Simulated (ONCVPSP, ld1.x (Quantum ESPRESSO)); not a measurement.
**Pseudopotentials across the periodic table**

Generated with ld1.x 7.5 (TM, RRKJ, ultrasoft, PAW), atompaw 4.2 or ONCVPSP 4.0.1. The cutoff is in Ry: for ld1.x and atompaw files where the sum of valence levels is converged to 10 mRy in a Bessel basis, for ONCV files where the hardest occupied wave has 1 mHa per electron of residual kinetic energy. The error is the largest all-electron minus pseudo excitation energy over each file’s own test configurations (ionisations up to +4, promotions, holes and added fractions of an electron), all of which were solved. The labels leave out finer settings (local radius, basis sizes, second energies), which also bear on the numbers. Spin-polarised tests are not counted. The rows are a selection from randomly drawn settings: files with unsolved tests, undetermined cutoffs or missed reference levels are left out.

A true bound ghost makes a file unfit for plane-wave use even where its test errors are small: the radial tests pick states by their node count and pass the ghost by.

| element | potential | cutoff (Ry) | largest error (meV) | bound ghosts |
| --- | --- | --- | --- | --- |
| F | ONCV, LDA (Perdew-Wang 92), scalar-relativistic, rc 0.40/1.85/1.70 (spd), local smoothed, core correction no, reference 1s2 2s1.75 2p5.25, qcut 35.4/7.4/5, projectors 2/2/2 | 918 | +8463 | d |
| Pd | ONCV, PBE, fully relativistic, rc 0.95/1.00/1.60 (spd), local smoothed, core correction yes, reference 4s2 4p6 4d9, qcut 8.1/7.2/8.8, projectors 2/3/1 | 345 | -27 | p3/2, p1/2 |
| Sn | ONCV, LDA (Perdew-Wang 92), scalar-relativistic, rc 1.44/2.00/1.94/1.88 (spdf), local smoothed, core correction yes, reference 4s2 4p6 4d10 5s1 5p3, qcut 11.6/8.3/12.3/8.6, projectors 2/2/2/3 | 83 | -85 | none |
| Te | ONCV, BLYP, scalar-relativistic, rc 1.90/1.85 (sp), local smoothed, core correction yes, reference 5s1 5p5, qcut 3.3/4.1, projectors 2/2 | 84 | -15 | none |
| Cs | ONCV, PBE, scalar-relativistic, rc 2.80/3.00/3.25 (spd), local smoothed, core correction yes, reference 5s2 5p6 6s1, qcut 4/5.4/3.5, projectors 2/2/2 | 11 | -140 | none |
| Ir | ONCV, PBEsol, fully relativistic, rc 1.35/1.30/2.00/1.05 (spdf), local smoothed, core correction yes, reference 4f13 5s2 5p6 5d8 6s2, qcut 7.7/6.1/6.9/19, projectors 2/2/1/1 | 287 | +231 | none |
| Au | ONCV, PBE, scalar-relativistic, rc 2.95/3.65/1.50 (spd), local smoothed, core correction yes, reference 5d10 6p1, qcut 2.6/1.9/7.6, projectors 2/2/2 | 41 | +93 | s, p |
| Pu | ONCV, PBE, scalar-relativistic, rc 2.25/2.85/4.00/1.85 (spdf), local smoothed, core correction yes, reference 5f5 6s2 6p6 6d1 7s2, qcut 5.8/4/4/11.2, projectors 2/2/2/1 | 84 | -70 | none |

(1) Fill in the row for Al: TM, LDA (PZ), scalar-relativistic, rc 1.65/2.55 (sp), local s, core correction yes, reference 3s2 3p1.

(2) Fill in the row for Pa: ONCV, PBEsol, scalar-relativistic, rc 2.70/2.50/4.00/1.55 (spdf), local f, core correction yes, reference 5f2 6s2 6p6 6d1 7s1.5 7p0.5, qcut 4.5/5.7/4.2/10.1, projectors 2/3/3/0.

Answers

(1) cutoff 10 Ry, largest error +14 meV, bound ghosts: none.

(2) cutoff 79 Ry, largest error -12 meV, bound ghosts: s.

Timing: 10 timed runs behind this needed 1.8 to 12 s of wall time each (median 5.3 s), on one thread (processor not recorded).
